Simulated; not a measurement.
Reactions of CH6BClSi, SMILES `CB[SiH2]Cl`.

Program: an electronic-structure code. Geometries: PBE0-D4/def2-TZVP. ΔE: electronic, gas phase. CCSD(T)/CBS adds triple-zeta CCSD(T) − MP2 to the extrapolated MP2 energy (def2 sets, frozen cores). This one scheme is used for every species. Functionals use def2-TZVPP. B3LYP here is the variant with VWN-RPA as its local correlation; programs differ in this. For Br, Ge outer-core shells are correlated without core-valence functions, which leaves a few kJ/mol of doubt a bond. Scalar relativity is left out up to krypton. One conformer a species, not always the lowest.

| reaction | B3LYP-D4 (kJ/mol) | CCSD(T)/CBS(def2) (kJ/mol) |
| --- | --- | --- |
| `CB[SiH2]Cl` + NH₃ → `CB[SiH2]N` + HCl | 56 | 57 |
| `CB[SiH2]Cl` + `[NH2][GeH2][Cl]` → `Cl[SiH2][NH][GeH2][Cl]` + `BC` | -85 | -88 |
| `CB[SiH2]Cl` → `B[SiH](C)Cl` | 8 | 5 |
| `CB[SiH2]Cl` + `C[Si]([AlH2])([SiH3])Cl` → `CB[SiH2][AlH2]` + `C[Si]([SiH3])(Cl)Cl` | -26 | -26 |
| `CB[SiH2]Cl` + `N[SiH](Br)CO` → `CB(N)[SiH2]Cl` + `OC[SiH2]Br` | -81 | -78 |
| `CB[SiH2]Cl` + `[CH3][GeH2][CH3]` → `C[CH2][GeH2][CH3]` + `B[SiH2]Cl` | 65 | 60 |
| `CB[SiH2]Cl` + SiH₄ → `[SiH3]B[SiH2]Cl` + CH₄ | 13 | 13 |
| `CB[SiH2]Cl` + `OB[SiH3]` → `B[SiH2]Cl` + `C[SiH2]BO` | 17 | 13 |
| `CB[SiH2]Cl` + `F[SiH2]C#[C][GeH3]` → `F[SiH2]C#C[SiH2]Cl` + `C[BH][GeH3]` | -29 | -30 |
| `CB[SiH2]Cl` + `S=[CH][GeH3]` → `CBC=S` + `Cl[SiH2][GeH3]` | -75 | -70 |

Largest T1 diagnostic: 0.019, for `CBC=S`.

Wall-clock times of runs on species here (2 to 14 atoms): PBE0-D4/def2-TZVPP single point (28 runs), 0.2 to 8.5 s each on 2 to 4 threads, plus one NVIDIA H100 GPU for one of the runs; PBE0-D4/def2-TZVP vibrational analysis (24 runs), 1.5 s to 9 min each on 2 to 4 threads. They ran on various AMD EPYC, Arm Neoverse and Intel Xeon processors (where recorded). Some hosts and some GPUs were shared, so the times are rough. The program was a development build.
